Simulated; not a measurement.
The cluster C23⁻. Total charge -1; doublet. Geometry r2SCAN-D4/def2-SVP; atoms count from 1.

```xyz
23

C     0.058    0.197   -0.017
C     0.133   -5.250   -2.806
C    -3.039   -6.994   -3.753
C     2.224   11.272    6.271
C    -2.248   -7.910   -4.178
C     1.168    5.766    3.077
C    -0.413   -2.048   -1.205
C     1.800    9.052    4.977
C    -2.214   -4.837   -2.669
C    -0.931   -8.123   -4.249
C    -0.907   -4.350   -2.390
C     2.015   10.176    5.631
C     0.736    3.555    1.825
C     0.511    2.428    1.199
C    -0.648   -3.142   -1.772
C     0.165   -7.543   -3.932
C     1.593    7.970    4.348
C     0.291    1.333    0.598
C     0.950    4.645    2.440
C     0.411   -6.347   -3.338
C    -0.169   -0.900   -0.601
C     1.378    6.852    3.702
C    -2.864   -5.799   -3.159
```

Single mean-field runs in def2-TZVP are fitted with def2-universal-jkfit. The charge -1 doublet is spin-contaminated (final ⟨S²⟩ up to 1.60, 0.75 for a pure state). Another isomer (doublet) lies 1.59 eV lower at PBE0-D4/def2-TZVP; other spin states weren't run for this one.

**Question.** Estimate the Mulliken populations from the PBE0/def2-TZVP orbitals of the program.

**Answer.** 
| atom | charge (e) | spin (α − β) |
| --- | --- | --- |
| C1 | -0.04 | 0.22 |
| C2 | -0.11 | 0.36 |
| C3 | -0.06 | -0.62 |
| C4 | -0.60 | 0.29 |
| C5 | -0.07 | 0.57 |
| C6 | -0.08 | -0.12 |
| C7 | 0.05 | 0.21 |
| C8 | 0.03 | 0.18 |
| C9 | -0.12 | -0.53 |
| C10 | -0.07 | -0.47 |
| C11 | 0.03 | 0.21 |
| C12 | 0.30 | -0.03 |
| C13 | -0.07 | -0.15 |
| C14 | -0.03 | 0.21 |
| C15 | 0.03 | -0.16 |
| C16 | -0.08 | 0.63 |
| C17 | -0.11 | -0.08 |
| C18 | -0.06 | -0.17 |
| C19 | -0.02 | 0.20 |
| C20 | 0.05 | -0.25 |
| C21 | -0.04 | -0.18 |
| C22 | 0.01 | 0.19 |
| C23 | 0.06 | 0.48 |
Mulliken values depend strongly on the basis.

**Question.** Where does the spin sit?

**Answer.** Summed by element: C 1.00, of 1 unpaired in all. Largest on single atoms: C16 0.63, C3 -0.62, C5 0.57.

**Question.** And the Mayer bond orders between heavy atoms (over 0.3)?

**Answer.** C1–C18 1.66 (1.31 Å); C1–C21 2.21 (1.26 Å); C2–C11 1.15 (1.44 Å); C2–C20 2.33 (1.25 Å); C3–C5 2.06 (1.28 Å); C3–C23 1.34 (1.35 Å); C4–C12 1.08 (1.29 Å); C5–C10 1.50 (1.34 Å); C6–C19 1.69 (1.31 Å); C6–C22 2.13 (1.27 Å); C7–C15 2.23 (1.25 Å); C7–C21 1.60 (1.32 Å); C8–C12 1.86 (1.32 Å); C8–C17 2.13 (1.27 Å); C9–C11 1.21 (1.42 Å); C9–C23 2.21 (1.26 Å); C10–C16 2.12 (1.28 Å); C11–C15 1.33 (1.38 Å); C13–C14 1.68 (1.31 Å); C13–C19 2.14 (1.27 Å); C14–C18 2.17 (1.27 Å); C16–C20 1.27 (1.36 Å); C17–C22 1.69 (1.31 Å).
